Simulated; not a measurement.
A set of 12 reactions (silylene loss), with CCSD(T)/CBS values in kJ/mol:

```tsv
reaction	ΔE
`NC(F)(F)O[SiH3]` → `NC(O)(F)F` + `[SiH2]`	320.3
`O=CO[SiH2][SiH3]` → `O=CO[SiH3]` + `[SiH2]`	235.2
`[SiH3][Ga]([Cl])[Cl]` → `[Cl][GaH][Cl]` + `[SiH2]`	266.1
`[SiH3]OC1=CC1` → `OC1=CC1` + `[SiH2]`	318.9
`C=NB[SiH3]` → `BN=C` + `[SiH2]`	230.1
`OB[SiH3]` → `BO` + `[SiH2]`	212.3
`[SiH3]N[CH2][GeH3]` → `N[CH2][GeH3]` + `[SiH2]`	281.0
`[SiH3]Cl` → HCl + `[SiH2]`	332.3
`[SiH3][O][GeH2][SiH3]` → `[SiH3][O][GeH3]` + `[SiH2]`	251.0
`O[SiH2][AlH][SiH3]` → `O[SiH2][AlH2]` + `[SiH2]`	243.4
`[F][In]([SH])[O][SiH3]` → `[OH][In]([F])[SH]` + `[SiH2]`	336.0
`OB(Cl)O[SiH3]` → `OB(O)Cl` + `[SiH2]`	324.6
```

Computed with an electronic-structure code on PBE0-D4/def2-TZVP structures; ΔE is electronic, products minus reactants. CCSD(T)/CBS is the MP2 limit (def2-TZVPP, def2-QZVPP) plus CCSD(T) − MP2 in def2-TZVPP, frozen cores. Small cases extrapolate CCSD(T) itself. DFT in def2-TZVPP. Elements past krypton have def2 core potentials. For Ga, Ge, In outer-core shells are correlated without core-valence functions, which leaves a few kJ/mol of doubt a bond. Scalar relativity is left out up to krypton. One conformer a species, not always the lowest.

Task: Give the mean, mean absolute and largest difference (level minus CCSD(T)/CBS, kJ/mol) for: PBE-D4, r2SCAN-D4, PBE0-D4, ωB97X-V, B2PLYP, PBE, r2SCAN, HF/def2-TZVPP, MP2/def2-TZVPP, SCS-MP2/def2-TZVPP, CCSD/def2-TZVPP, CCSD(T)/def2-TZVPP, MP2/def2-QZVPP, HF/CBS(def2). (An estimate is asked.)

Result: Computed: 
```tsv
level	mean	mean absolute	largest
PBE-D4	2.8	11.7	18.2
r2SCAN-D4	20.3	20.3	26.2
PBE0-D4	10.8	10.8	21.9
ωB97X-V	9.1	9.1	12.5
B2PLYP	-4.6	4.6	-7.9
PBE	-4.4	11.7	-22.6
r2SCAN	18.4	18.4	24.2
HF/def2-TZVPP	-16.5	17.0	-30.1
MP2/def2-TZVPP	10.9	10.9	16.7
SCS-MP2/def2-TZVPP	0.1	5.3	8.0
CCSD/def2-TZVPP	-11.4	11.4	-16.7
CCSD(T)/def2-TZVPP	-7.3	7.3	-14.0
MP2/def2-QZVPP	15.3	15.3	20.7
HF/CBS(def2)	-15.4	16.7	-30.0
```

The largest T1 diagnostic in the set is 0.017, for `C=NB[SiH3]` (customary mark 0.02).

CCSD(T)/CBS is a level of theory with its own doubt, and the functionals carry their triple-zeta basis error, so these figures describe this set and don't rank the functionals.

Wall times of runs on species here (2 to 13 atoms): PBE-D4/def2-TZVPP single point (25 runs), 0.25 to 8.5 s each on 2 to 4 threads; wB97X-V/def2-TZVPP single point (25 runs), 0.6 to 28 s each on 2 to 4 threads; MP2/def2-QZVPP single point (19 runs), 7.5 to 43 s each on 2 to 4 threads; PBE0-D4/def2-TZVP vibrational analysis (20 runs), 0.9 s to 4.4 min each on 2 to 4 threads, plus one NVIDIA H100 GPU for one of the runs. They ran on various AMD EPYC, Arm Neoverse and Intel Xeon processors (where recorded). Some hosts and some GPUs were shared, and the program was a development build.
